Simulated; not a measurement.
Reactions of `FC1C[SiH2]1`.

Calculated with an electronic-structure code (gas phase, PBE0-D4/def2-TZVP geometries, no zero-point term in ΔE). CCSD(T)/CBS adds triple-zeta CCSD(T) − MP2 to the extrapolated MP2 energy (def2 sets, frozen cores). This one scheme is used for every species, atoms too. DFT in def2-TZVPP. No spin–orbit coupling; open shells (•) take unrestricted orbitals. Spin–orbit coupling would lower the free atoms: a little for C, F, Si. Bonds to Se are less sure, by a few kJ/mol each and by 10 to 20 or more in all where they break to atoms, as the def2 sets lack core-valence functions. Scalar relativity is left out up to krypton. Each species was taken in one conformer, which may not be the lowest.

```tsv
reaction	r2SCAN-D4 (kJ/mol)	CCSD(T)/CBS(def2) (kJ/mol)
`FC1C[SiH2]1` → `C=C(F)[SiH3]`	-51	-60
`FC1C[SiH2]1` + NH₃ → `NC1C[SiH2]1` + H–F	-15	-29
`FC1C[SiH2]1` + `C[SiH]([SiH3])BN` → `F[C@H]1C[Si@H]1[SiH3]` + `C[SiH2]BN`	-7	-7
`FC1C[SiH2]1` → `F/C=C/[SiH3]`	-65	-74
`FC1C[SiH2]1` → `F[SiH]1CC1`	-220	-228
`FC1C[SiH2]1` + `ClC1C=C1` → `F[C@H]1C[Si@@H]1Cl` + `C1=CC1`	-125	-129
`FC1C[SiH2]1` + H₂Se → `[SeH]C1C[SiH2]1` + H–F	-49	-69
`FC1C[SiH2]1` → `CC[Si]F`	-191	-218
`FC1C[SiH2]1` → 2 C• + F• + 5 H• + Si•	3229	3210
`FC1C[SiH2]1` + `CC1=C(F)C1` → `F[C@H]1C[Si@@H]1F` + `CC1=CC1`	-208	-221
```

Largest T1 diagnostic: 0.013, for `C[SiH]([SiH3])BN`.

Wall-clock times of runs on species here (2 to 15 atoms): PBE0-D4/def2-TZVPP single point (19 runs), 0.15 to 4.4 s each; PBE0-D4/def2-TZVP vibrational analysis (15 runs), 1.2 s to 3.2 min each. They ran on 2 to 4 threads of various AMD EPYC, Arm Neoverse and Intel Xeon processors (where recorded). Some hosts were shared, and the program was a development build.
